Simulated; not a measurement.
Results of a calculation; reference values are marked as such.
Ionisation ladder of lanthanum, from La to La21+. Each ion is in the ground configuration listed by NIST, and IE = E(next ion) - E(this ion). Level of theory: Dirac Kohn-Sham, relativistic LDA (MacDonald-Vosko exchange, VWN5 correlation), spin-unpolarised, spherical densities, finite nucleus; open shells fill j = l - 1/2 first; Fermi nuclear charge, rms radius 4.855 fm (a radial shooting solver on a logarithmic mesh with Libxc functionals).

species,configuration,E (hartree),"IE, Delta-SCF (eV)",-e(HOMO) (eV),HOMO,<r> HOMO (bohr),"IE, NIST (eV)",kind,error (eV)
La,[Xe] 5d1 6s2,-8477.7661,6.145,3.308,5d3/2,2.96,5.577,exp.,+0.568
La+,[Xe] 5d2,-8477.5403,11.092,7.424,5d3/2,2.87,11.185,exp.,-0.093
La2+,[Xe] 5d1,-8477.1327,19.253,14.987,5d3/2,2.56,19.177,exp.,+0.076
La3+,[Xe],-8476.4251,50.097,44.054,5p3/2,1.78,50.0,semi-emp.,+0.147
La4+,[Kr] 4d10 5s2 5p5,-8474.5841,62.542,56.232,5p3/2,1.73,62,semi-emp.,+0.942
La5+,[Kr] 4d10 5s2 5p4,-8472.2857,75.485,68.935,5p3/2,1.68,74,theory,+1.485
La6+,[Kr] 4d10 5s2 5p3,-8469.5117,88.871,82.109,5p3/2,1.64,88,theory,+0.871
La7+,[Kr] 4d10 5s2 5p2,-8466.2457,106.38,99.205,5p1/2,1.55,105,theory,+1.4
La8+,[Kr] 4d10 5s2 5p1,-8462.3364,120.94,113.61,5p1/2,1.52,119,theory,+1.9
La9+,[Kr] 4d10 5s2,-8457.8921,154.09,146.14,5s1/2,1.39,151,semi-emp.,+2.7
La10+,[Kr] 4d10 5s1,-8452.2294,169.99,162.06,5s1/2,1.37,168.8,semi-emp.,+1.2
La11+,[Kr] 4d10,-8445.9824,276.29,262.00,4d5/2,0.749,275,theory,+1.3
La12+,[Kr] 4d9,-8435.8289,305.38,290.71,4d5/2,0.736,303,theory,+2.4
La13+,[Kr] 4d8,-8424.6066,335.20,320.17,4d5/2,0.725,332,theory,+3.2
La14+,[Kr] 4d7,-8412.2882,365.74,350.35,4d5/2,0.713,364,theory,+1.7
La15+,[Kr] 4d6,-8398.8476,396.98,381.24,4d5/2,0.703,393,theory,+4.0
La16+,[Kr] 4d5,-8384.2589,428.90,412.82,4d5/2,0.692,431,theory,-2.1
La17+,[Kr] 4d4,-8368.4973,465.52,448.98,4d3/2,0.676,464,theory,+1.5
La18+,[Kr] 4d3,-8351.3897,499.03,482.16,4d3/2,0.667,498,theory,+1.0
La19+,[Kr] 4d2,-8333.0509,533.17,515.99,4d3/2,0.658,533,theory,+0.2
La20+,[Kr] 4d1,-8313.4571,567.95,550.46,4d3/2,0.649,566,theory,+1.9
La21+,[Kr],-8292.5854,697.64,679.67,4p3/2,0.632,696,theory,+1.6

Reference values: NIST Atomic Spectra Database (exp. = measured, semi-emp. = semi-empirical, theory = theoretical value adopted there). Errors are taken from the NIST values before rounding. The ionisation energy per charge of the ion left behind rises most, in proportion, at La3+ ([Xe]), from 6.418 to 12.524 eV. Against the entries that are not theoretical the mean signed error is +2.0 % and the largest +10.2 %. Spin polarisation and multiplet splitting are left out, so open shells lie too high by an amount that depends on their filling.

Beside tabulated values, note that spin-unpolarised runs miss the spin-polarisation part of the exchange energy of open shells.

Time and hardware: 23 timed runs behind this needed 0.08 to 0.13 s of wall time each (median 0.1 s), on one thread (processor not recorded).
